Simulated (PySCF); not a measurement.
Work out the structure from these simulated measurements.

Formula: C5H13O2P.

| Quantity | Value |
| --- | --- |
| Valence photoelectron | vertical ionisation energy: 9.45 eV [ΔSCF wB97X-D/def2-SVPD] |
| Rotational structure | rotational constants A, B, C: 2.103, 1.208, 0.988 GHz [PBE0-D3(BJ)/def2-SVP] |
| XPS | P2p3/2 137.5, C1s 290.5, C1s 290.6, C1s 290.7, C1s 291.9, C1s 292.5, O1s 535.7, O1s 538.8, P1s 2151.4 eV [ΔSCF SCAN, pcX-2 on the ionised atom, pcseg-1 elsewhere, spin-free X2C, 2p3/2 from a spin–orbit splitting computed afterwards within the 2p shell] |
| 13C NMR | chemical shifts (computed TMS as zero) by class: 68.8 (1 C), 61.2 (1 C), 22.2 (1 C), 14.9 (1 C), 6.2 (1 C) ppm [GIAO PBE0/pcSseg-1] |
| NMR, other nuclei | isotropic shieldings of nuclei other than C and H, by class: 248 (1 O), 326 (1 O), 296 (1 P) ppm [GIAO PBE0/pcSseg-1] |
| Dipole | 4.36 D [wB97X-D/def2-SVPD] |

Electronic properties: PySCF, gas phase, density fitting. Levels stand in brackets. Isolated species at its PBE0-D3(BJ)/def2-SVP geometry (one conformer only). NMR classes are plain means over equivalent atoms (diastereotopic ones count apart unless rotation or inversion swaps them), as if these changed places fast.

Task: Give a SMILES that accounts for the data.

Result: Numbering: `[CH3:1][CH2:2][P@:3]([CH3:4])(=[O:5])[CH2:6][O:7][CH3:8]`. 5 carbons fall into 5 classes; from least to most shielded: sp3 carbon bound to oxygen [C6] (68.8 ppm), methoxy carbon [C8] (61.2 ppm), sp3 carbon bound to phosphorus [C2] (22.2 ppm), sp3 carbon bound to phosphorus [C4] (14.9 ppm), methyl carbon [C1] (6.2 ppm). The other shieldings belong to: 248 ppm, phosphoryl oxygen [O5]; 326 ppm, ether oxygen [O7]; 296 ppm, phosphoryl phosphorus [P3]. The core levels belong to: P2p3/2 137.5 eV, phosphoryl phosphorus [P3]; C1s 290.5 eV, sp3 carbon bound to phosphorus [C2]; C1s 290.6 eV, sp3 carbon bound to phosphorus [C4]; C1s 290.7 eV, methyl carbon [C1]; C1s 291.9 eV, sp3 carbon bound to oxygen [C6]; C1s 292.5 eV, methoxy carbon [C8]; O1s 535.7 eV, phosphoryl oxygen [O5]; O1s 538.8 eV, ether oxygen [O7]; P1s 2151.4 eV, phosphoryl phosphorus [P3]. The first electron is taken from the HOMO, whose largest Löwdin shares are 0.59 on the phosphoryl oxygen, 0.14 on the phosphoryl phosphorus, 0.11 on an sp3 carbon bound to phosphorus and 0.07 on the sp3 carbon bound to oxygen. The optimised geometry has point group C1 and is an asymmetric top. Structure: `CC[P@](C)(=O)COC`. Computed isomers that give other values at the same levels: `CC[P@H](=O)CCCO` (13C chemical shifts (computed TMS as zero) by class: 59.6 (1 C), 28.8 (1 C), 26.0 (1 C), 24.8 (1 C), 5.1 (1 C) ppm). The assignments are read from this structure; whether some other isomer fits the data as well wasn't checked. The mirror image fits equally.

Conformer computed: `[CH3:1][CH2:2][P@:3]([CH3:4])(=[O:5])[CH2:6][O:7][CH3:8]`: C1–C2–P3–C4 175°, C2–P3–C6–O7 -54°, P3–C6–O7–C8 -179°.

Cost: 5 timed runs behind this (inputs of 21 atoms) took 36 s to 7.4 min of wall time each (median 3 min), on one thread of Arm Neoverse V1. Among them: PBE0/pcSseg-1 NMR shielding (2 runs), 36 to 38 s each; PBE0-D3(BJ)/def2-SVP geometry optimisation, 4.2 min; TDDFT wB97X-D/def2-SVPD, 7.4 min. Each time covers all that its run computed. The hosts were shared, so the times are rough.
